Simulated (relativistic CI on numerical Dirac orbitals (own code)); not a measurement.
# Sg³⁶⁺: q coefficients and field-shift factors

Method of calculation: Dirac-Coulomb-Breit CI, KLI orbitals optimised for each configuration, derivatives by finite differences, unscaled Slater integrals, QED left out (own radial code, finite nucleus).

Configurations in the expansion (outside the closed core [Kr] 4d10 4f14 5s2): 5p6.5d2, 5p6.5d.5f, 5p5.5d3, 5p6.5f2, 5p6.5d.6s, 5p6.5f.6s, 5p6.5d.6p. Double excitations out of closed p, d and f shells are left out; levels of such configurations are missing from the list, as are those of other unlisted configurations, and high levels can miss mixing partners.

With x = (α/α₀)² − 1 an excitation energy changes as ω = ω₀ + qx; K = 2q/ω₀ is the relative enhancement. Terms are leading LS components, so labels can repeat. The field-shift factor is F = δν/δ⟨r²⟩ for the transition from the lowest level.

Lowest level 5p6.5d2 3F_2.

| Level | ω₀ (cm⁻¹) | q (cm⁻¹) | K | F (GHz/fm²) |
| --- | --- | --- | --- | --- |
| 5p6.5d2 3P_0 | 53370 | 4074 | 0.153 | 3.59 |
| 5p6.5d2 3F_3 | 225149 | 238100 | 2.11 | 58 |
| 5p6.5d2 3P_2 | 249206 | 237500 | 1.91 | 60.2 |
| 5p6.5d2 3P_1 | 257841 | 238600 | 1.85 | 60.1 |
| 5p6.5d2 1G_4 | 260968 | 239700 | 1.84 | 60.5 |
| 5p6.5d2 3F_4 | 470692 | 475100 | 2.02 | 118 |
| 5p6.5d2 1D_2 | 488509 | 476600 | 1.95 | 121 |
| 5p6.5d2 1S_0 | 542741 | 473700 | 1.75 | 122 |
| 5p5.5d3 3D°_2 | 1168777 | 82670 | 0.141 | 139 |
| 5p5.5d3 5D°_1 | 1182907 | 91530 | 0.155 | 141 |
| 5p5.5d3 5D°_0 | 1190254 | 82250 | 0.138 | 140 |
| 5p5.5d3 3F°_3 | 1202373 | 81370 | 0.135 | 140 |
| 5p5.5d3 5F°_3 | 1365723 | 316100 | 0.463 | 196 |
| 5p5.5d3 5S°_2 | 1381200 | 318600 | 0.461 | 196 |
| 5p5.5d3 5G°_4 | 1384665 | 318100 | 0.459 | 198 |
| 5p5.5d3 5D°_2 | 1396525 | 322600 | 0.462 | 197 |
| 5p5.5d3 5D°_1 | 1400288 | 318400 | 0.455 | 193 |
| 5p5.5d3 3P°_0 | 1408515 | 316000 | 0.449 | 195 |
| 5p5.5d3 3G°_5 | 1409631 | 318900 | 0.452 | 200 |
| 5p5.5d3 3G°_3 | 1410096 | 319600 | 0.453 | 198 |
| 5p5.5d3 3F°_4 | 1410995 | 316700 | 0.449 | 198 |
| 5p5.5d3 3H°_6 | 1415919 | 313900 | 0.443 | 199 |
| 5p5.5d3 3G°_4 | 1433670 | 317400 | 0.443 | 200 |

At this charge energies of transitions that change n are usually good to better than 1 %, and those within a shell (Δn = 0) to a few per cent. Terms inside the open d or f shell come out 10 to 20 % too wide with unscaled integrals.
